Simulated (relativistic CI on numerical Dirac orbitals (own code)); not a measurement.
Calculated at this level of theory: Dirac-Coulomb-Breit CI, separate exchange-only KLI orbitals for each configuration, QED by a radiative potential, unscaled Slater integrals (own radial code, finite nucleus).

The strongest absorption lines from the ground level of an ion, among the configurations computed and to levels below about 3210 eV (vacuum wavelength in nm, gf): 0.50060 (0.00047), 0.71298 (0.00031), 1.1731 (1.1), 1.2642 (0.16).

Which ion is it?
A. Rn70+
B. Rn72+
C. Hg66+
D. W60+

B. Rn72+ has 14 electrons and the ground level 3s²3p² ³P0; the strongest line goes to 3s²3p3d ³D°1. The pattern of lines fixes the number of electrons, and along that sequence the line energies rise steadily with the charge (about as its square where n changes within one kind of shell, about linearly where n is kept but much faster in heavy ions where fine structure, which grows about as Z⁴, sets the gap, and irregularly where shells cross), which fixes Z. Configurations outside the model, such as inner-shell arrays, can give stronger lines. At this charge energies of transitions that change n are usually good to better than 1 %, and those within a shell (Δn = 0) to a few per cent.

LS names give the leading component of a level, which can be under half, so a name can repeat, a term be missing and a line seem to break the LS rules.

The calculation behind this took 1.1 s (wall time) on one thread (processor not recorded).
